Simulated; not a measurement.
Values are calculated unless marked as measured or tabulated.
Orbital eigenvalues (eV) of the curium ion Cm2+, [Rn] 5f8, at several levels of relativity; Dirac values are averaged over j with weights 2j + 1. Spin-unpolarised spherical Kohn-Sham, PBE, point nucleus unless stated (finite: rms radius 5.8153 fm), a radial shooting solver on a logarithmic mesh with Libxc functionals. A level marked "c x" has the speed of light scaled by that factor and shares open shells by 2j + 1; other Dirac levels either fill j = l - 1/2 first or share by 2j + 1.

shell       non-rel.  Dirac, 2j+1 shares  Dirac, low j first  Dirac, c x 1.5  change of magnitude, last against first (%)
4s           -1272.8             -1643.4             -1642.8         -1407.2                                       +10.55
4p           -1134.8             -1271.9             -1271.2         -1187.2                                        +4.62
4d           -876.88             -867.26             -866.62         -873.85                                        -0.35
4f           -517.82             -476.29             -475.66         -500.30                                        -3.38
5s           -284.92             -381.08             -380.51         -319.47                                       +12.12
5p           -230.04             -262.19             -261.67         -242.09                                        +5.24
5d           -133.38             -129.42             -128.96         -131.76                                        -1.21
6s           -48.936             -66.217             -66.000         -54.732                                       +11.84
6p           -34.072             -38.262             -38.117         -35.412                                        +3.93
5f           -22.685             -16.677             -16.397         -19.879                                       -12.37
6d (empty)   -13.831             -13.167             -13.115         -13.445                                        -2.79
7s (empty)   -12.442             -14.991             -14.957         -13.300                                        +6.89

Run times: 4 timed runs behind this took 0.14 to 0.22 s of wall time each, on one thread of Arm Neoverse V2. The hosts were shared, so the times are rough.
